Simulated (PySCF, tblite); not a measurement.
**Isomers of C22H16BN**

All values: TDDFT PBE0/6-31G*, gas phase, PySCF SCF with an in-house response code, fitting set def2-universal-JFIT up to Ne and JKFIT beyond, grid level 1 (kernel 0), vertical, one conformer each, geometries GFN2-xTB; core orbitals frozen in the response, virtual orbitals above 1.5 Eh left out. The lowest 6 singlets were sought, and the brightest is taken among them. The runs took about 2 CPU minutes each on shared server CPUs. Energies are electronic, without zero-point or thermal terms, against the lowest isomer listed.

(1) Rank these isomers by DFT energy, most stable first.
A. B1C=c2c(c3ccccc3c3ccc4c(c23)\C=C/C=C\C=C/4)=CN1
B. B1\C=C/C=c2/ccc3c4ccccc4c4ccccc4c3/c2=C/N1
C. C1=CC2=c3ccccc3=C3B(C=CC4=C3\C=C/C=C\C=C/4)N2C=C1

(2) Give energies, gaps and lowest singlets for all.

Answers

(1) B (0.0 kcal/mol), A (2.0 kcal/mol), C (17.7 kcal/mol).

(2) 
```
                                           isomer  DFT energy / kcal/mol  GFN2-xTB energy / kcal/mol  HOMO-LUMO gap / eV  S1 / eV  f(S1)
  B1C=c2c(c3ccccc3c3ccc4c(c23)\C=C/C=C\C=C/4)=CN1                    2.0                         0.4                4.39     3.72  0.083
C1=CC2=c3ccccc3=C3B(C=CC4=C3\C=C/C=C\C=C/4)N2C=C1                   17.7                        23.0                3.15     2.72  0.286
       B1\C=C/C=c2/ccc3c4ccccc4c4ccccc4c3/c2=C/N1                    0.0                         0.0                3.50     2.78  0.061
```

Hardware for the timed runs behind this: one thread of Arm Neoverse N1 or Arm Neoverse V1. The hosts were shared with other jobs.
